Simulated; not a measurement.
The numbers below are computed, except where a source is named.
Neutral tennessine, configuration [Rn] 5f14 6d10 7s2 7p5 (a chosen configuration; the ground configuration is not known).

Level of theory: scalar-relativistic Kohn-Sham, r2SCAN, spin-unpolarised, spherical densities, finite nucleus; meta-GGA in the generalised Kohn-Sham scheme; Fermi nuclear charge, rms radius 6.13 fm (estimated from 0.836 A^(1/3) + 0.57 fm) (a radial shooting solver on a logarithmic mesh with Libxc functionals).

Energy parts (hartree):
total: -52895.7124
kinetic: 73115.5533
electron-nucleus: -143734.8709
Hartree: 18465.7703
exchange-correlation: -742.1651

Orbitals (lengths in bohr, moments of r in powers of bohr; r(90%) holds 90 % of the orbital's charge):
| orbital | occ. | eigenvalue (hartree) | r(90%) |
|---|---|---|---|
| 1s | 2 | -7992.559 | 0.0173 |
| 2s | 2 | -1667.269 | 0.0601 |
| 2p | 6 | -1208.486 | 0.0647 |
| 3s | 2 | -452.9780 | 0.147 |
| 3p | 6 | -331.1679 | 0.166 |
| 3d | 10 | -264.0203 | 0.159 |
| 4s | 2 | -133.1586 | 0.302 |
| 4p | 6 | -93.78507 | 0.347 |
| 4d | 10 | -68.19767 | 0.367 |
| 4f | 14 | -45.38974 | 0.358 |
| 5s | 2 | -36.51038 | 0.583 |
| 5p | 6 | -23.34786 | 0.686 |
| 5d | 10 | -13.83545 | 0.780 |
| 6s | 2 | -7.66813 | 1.16 |
| 5f | 14 | -5.22622 | 0.931 |
| 6p | 6 | -3.86888 | 1.45 |
| 6d | 10 | -1.17811 | 1.97 |
| 7s | 2 | -0.93090 | 2.70 |
| 7p | 5 | -0.23468 | 4.21 |

The highest occupied level is 7p at -6.386 eV. The density falls to 0.001 e/bohr^3 at r = 4.84 bohr.

The run behind this took 0.18 s of wall time on one thread (processor not recorded).
